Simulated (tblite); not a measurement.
C6H9NO2 (charge +1 and doublet state).
Atom-mapped SMILES: `[CH3:1][O:2][C@H:3]([CH3:4])[C:5]1[CH:6]=[N:7][O:8][CH+:9]1` (hydrogens: H10, H11, H12 on C1; H13 on C3; H14, H15, H16 on C4; H17 on C6; H18 on C9)

Structure used (GFN2-xTB), in Å, numbered top down from 1:
```
atom  x, y, z in Å
C1    -2.1936   -1.3751    0.1094
O2    -0.9322   -0.9714   -0.3173
C3    -0.3473    0.1468    0.2485
C4    -0.7882    1.4312   -0.5283
C5     1.1360    0.0588    0.1319
C6     2.1060    0.6108    1.0177
N7     3.2800    0.2355    0.6266
O8     3.1778   -0.4705   -0.5009
C9     1.9051   -0.6157   -0.8020
H10   -2.2517   -2.4590   -0.0263
H11   -2.4072   -1.0974    1.1453
H12   -2.9667   -0.9349   -0.5419
H13   -0.6489    0.2806    1.2993
H14   -1.8660    1.5357   -0.4263
H15   -0.5287    1.3315   -1.5787
H16   -0.2924    2.3002   -0.1075
H17    1.9691    1.1966    1.9040
H18    1.6402   -1.1974   -1.6650
```

Computed with GFN2-xTB (tblite): harmonic, unscaled wavenumbers at the GFN2-xTB geometry, gas phase. Against measured fundamentals such values can be off by several per cent, at times by over 20. One conformer, not necessarily the lowest. Open shells enter through the occupations alone, without spin polarisation, and single modes of such species can be off by tens of per cent.

Harmonic wavenumbers (cm⁻¹): 36.8, 42.3, 69.2, 137.3, 154.2, 215.8, 297.6, 368.0, 377.7, 441.4, 618.4, 639.1, 731.1, 810.2, 857.2, 868.9, 889.0, 947.6, 961.5, 984.7, 1005.7, 1036.5, 1042.6, 1083.2, 1099.3, 1111.0, 1141.3, 1180.3, 1235.9, 1275.4, 1326.8, 1351.7, 1362.9, 1370.6, 1406.4, 1425.8, 1440.9, 1450.6, 1518.9, 2844.5, 2857.9, 2959.4, 2975.5, 3034.2, 3061.6, 3068.9, 3160.0, 3187.1.

A = 3706, B = 984.9, C = 899.5 MHz; mass 127.063 u (most abundant isotopes); point group C1, symmetry number 1; spin multiplicity 2.

Task: Zero-point energy?

Result: ½Σν̃ = 30731 cm⁻¹ = 87.86 kcal/mol.

Task: Give the ideal-gas entropy at 298.15 K and 1 bar in the rigid-rotor, harmonic-oscillator model (classical rotation).

Result: Translation 40.46, rotation 28.97, vibration 29.43, spin (R ln 2) 1.38: S = 100.2 cal/(mol K).

Task: And Cp and H(298.15 K) − H(0)?

Result: Cp = 35.49 cal/(mol K), of which vibrations give 27.54 (their classical limit is 48 R = 95.4); H(298.15 K) − H(0) = 6.63 kcal/mol without the zero-point energy, 4.26 from vibrations.

Task: How do the functions run with temperature in this model?

Result: 
```csv
T (K),S (cal/(mol K)),Cp (cal/(mol K)),H − H(0) (kcal/mol),G − H(0) (kcal/mol),ln q(vib)
100,72.9,18.6,1.38,-5.91,2.47
200,88.1,26.3,3.62,-14.00,5.19
300,100.5,35.7,6.70,-23.44,7.66
500,123.2,54.1,15.76,-45.84,12.43
800,152.8,71.4,34.84,-87.37,19.38
1000,169.5,78.7,49.89,-119.63,23.73
```

q(vib) and H(0) count from the zero-point level.

Task: Blend soft modes into free rotors: weight 1/[1 + (100 cm⁻¹/ν̃)⁴] for the oscillator and the rest for a rotor with moment μB/(μ + B), μ = h/(8π²ν), B = 10⁻⁴⁴ kg m². What vibrational entropy results?

Result: 25.63 cal/(mol K) in place of 29.43, which changes −T·S at 298.15 K by +1.13 kcal/mol.

Task: Which modes carry the vibrational entropy at 298.15 K?

Result: 36.8 cm⁻¹: 5.42; 42.3 cm⁻¹: 5.15; 69.2 cm⁻¹: 4.18; 137.3 cm⁻¹: 2.84; 154.2 cm⁻¹: 2.62; 215.8 cm⁻¹: 1.99 cal/(mol K); the other 42 give 7.22 together.

Hindered rotation and anharmonicity are outside this model. Other conformers, if any are populated, would add a mixing term that is left out. The structure is chiral; the term R ln 2 for an equal mix with its mirror image is left out.

The GFN2-xTB harmonic vibrations run behind this (18 atoms in its input) needed 0.68 s (wall time) on one thread of Arm Neoverse V1, with a peak memory of 0.18 GiB. The host was shared with other jobs.
